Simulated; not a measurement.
Reactions of C$_{3}$H$_{4}$Te, SMILES `C#CC[TeH]`.

Gas-phase electronic energies from the program, PBE0-D4/def2-TZVP geometries. CCSD(T)/CBS adds triple-zeta CCSD(T) − MP2 to the extrapolated MP2 energy (def2 sets, frozen cores). This one scheme is used for every species. DFT in def2-TZVPP. def2 core potentials past Kr. For As, Ge, Te outer-core shells are correlated without core-valence functions, which leaves a few kJ/mol of doubt a bond. Scalar relativity is left out up to krypton. Each species was taken in one conformer, which may not be the lowest.

```csv
reaction,HF/CBS(def2) (kJ/mol),MP2/CBS(def2) (kJ/mol),B2PLYP (kJ/mol)
`C#CC[TeH]` + `[CH3][GeH3]` → `[CH3][GeH2][TeH]` + `C#CC`,-120,-113,-111
`C#CC[TeH]` + `CO[Si](C)(O)F` → `C[Si](O)(F)[TeH]` + `C#CCOC`,115,112,109
`C#CC[TeH]` + `C[SiH3]` → `C[SiH2][TeH]` + `C#CC`,-107,-106,-101
`C#CC[TeH]` + `[SiH3]S` → `S[SiH2][TeH]` + `C#CC`,-104,-106,-101
`C#CC[TeH]` + `C#COCC` → `C#C[TeH]` + `C#CCOCC`,-16,-11,-10
`C#CC[TeH]` + `CC=N` → `C/C=N\C[TeH]` + `C#C`,55,37,44
`C#CC[TeH]` + `N[AsH2]` → `N[AsH][TeH]` + `C#CC`,-109,-108,-109
`C#CC[TeH]` + PH₃ → `P[TeH]` + `C#CC`,-79,-72,-72
`C#CC[TeH]` + `CCCC` → `C#CCCCCC` + H₂Te,-2,8,6
`C#CC[TeH]` + CH₃NH₂ → `NC[TeH]` + `C#CC`,-5,-3,-4
```

Question: Give the CCSD(T)/CBS values in the same order. (Estimate.)

Answer: the program gave: -110, 109, -104, -103, -15, 37, -106, -71, 2, -4 kJ/mol.

Largest T1 diagnostic: 0.013, for `C#C`.

Wall times of runs on species here (3 to 19 atoms): PBE0-D4/def2-TZVPP single point (26 runs), 0.25 to 21 s each on 2 to 4 threads, plus one NVIDIA H100 GPU for 2 of the runs; PBE0-D4/def2-TZVP vibrational analysis (21 runs), 1.5 s to 3.2 min each on 2 to 4 threads. They ran on various AMD EPYC, Arm Neoverse and Intel Xeon processors (where recorded). Some hosts and some GPUs were shared with other jobs. The program was a development build.
